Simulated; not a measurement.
A set of 12 reactions (hydrolysis), with CCSD(T)/CBS values in kJ/mol:

```csv
reaction,ΔE
`FBBF` + H₂O → `OBF` + `BF`,-187.9
`NC[NH][GaH][Cl]` + H₂O → `[OH][GaH][Cl]` + `NCN`,-6.5
`CC1(F)C=N1` + H₂O → `CC1(O)C=N1` + H–F,1.5
`F[Si](Cl)(Cl)Cl` + H₂O → `O[Si](F)(Cl)Cl` + HCl,-16.9
`[OH][GeH]([OH])[SiH3]` + H₂O → `[OH][GeH]([OH])[OH]` + SiH₄,-43.0
`NC1[SiH2]S1` + H₂O → `OC1[SiH2]S1` + NH₃,26.0
`NB(Cl)Cl` + H₂O → `NB(O)Cl` + HCl,-35.4
`FC1(F)CC1` + H₂O → `OC1(F)CC1` + H–F,-11.9
`CO[SiH](C)F` + H₂O → `CO[SiH](C)O` + H–F,48.7
`Cc1ccsc1` + H₂O → `Oc1ccsc1` + CH₄,40.5
`CCCCC(CC)CO` + H₂O → `CCCCC(O)CC` + CH₃OH,45.6
`C=N[SiH](C)[SiH3]` + H₂O → `C[SiH](O)[SiH3]` + `C=N`,-47.6
```

Calculated with an electronic-structure code (gas phase, PBE0-D4/def2-TZVP geometries, no zero-point term in ΔE). CBS: MP2 limit from def2 TZ/QZ plus the TZ coupled-cluster correction, frozen cores. This one scheme is used for every species. Functionals use def2-TZVPP. B3LYP here is the variant with VWN-RPA as its local correlation; programs differ in this. For Ga, Ge outer-core shells are correlated without core-valence functions, which leaves a few kJ/mol of doubt a bond. Scalar relativity is left out up to krypton. One conformer a species, not always the lowest.

(1) Give the mean, mean absolute and largest difference (level minus CCSD(T)/CBS, kJ/mol) for: PBE-D4, PBE0-D4, B3LYP-D4, ωB97X-V, ωB97M-V, B2PLYP, PBE0, B3LYP, HF/def2-TZVPP, MP2/def2-TZVPP, SCS-MP2/def2-TZVPP, CCSD/def2-TZVPP, MP2/CBS(def2), CCSD/CBS(def2). (Estimate.)

The largest T1 diagnostic in the set is 0.014, for `FBBF` (customary mark 0.02).

CCSD(T)/CBS is a level of theory with its own doubt, and the functionals carry their triple-zeta basis error, so these figures describe this set and don't rank the functionals.

Answers

(1) Computed: 
```
             level   mean  mean absolute  largest
            PBE-D4    0.7            6.1     15.7
           PBE0-D4   -0.2            4.0    -11.3
          B3LYP-D4   -2.7            4.8    -13.7
           ωB97X-V   -3.8            6.1    -13.2
           ωB97M-V   -3.5            5.5    -11.2
            B2PLYP   -5.0            6.9    -13.0
              PBE0   -2.0            5.0    -13.9
             B3LYP   -5.8            9.5    -21.9
     HF/def2-TZVPP  -10.9           15.9    -29.7
    MP2/def2-TZVPP   -2.0            4.0    -10.9
SCS-MP2/def2-TZVPP   -4.2            4.2    -15.7
   CCSD/def2-TZVPP   -4.2            4.8     -9.8
     MP2/CBS(def2)    1.2            4.6      7.1
    CCSD/CBS(def2)   -0.9            1.7     -2.7
```

Wall times of runs on species here (2 to 27 atoms): PBE-D4/def2-TZVPP single point (34 runs), 0.2 to 15 s each on 2 to 4 threads, plus one NVIDIA H100 GPU for 3 of the runs; B97M-V/def2-TZVPP single point (30 runs), 0.45 to 13 s each on 2 to 4 threads, plus one NVIDIA H100 GPU for 2 of the runs; wB97M-V/def2-TZVPP single point (34 runs), 0.55 to 26 s each on 2 to 4 threads, plus one NVIDIA H100 GPU for 3 of the runs; PBE0-D4/def2-TZVP vibrational analysis (28 runs), 0.8 s to 3.8 min each on 2 to 4 threads. They ran on various AMD EPYC, Arm Neoverse and Intel Xeon processors (where recorded). Some hosts and some GPUs were shared, so the times are rough. The program was a development build.
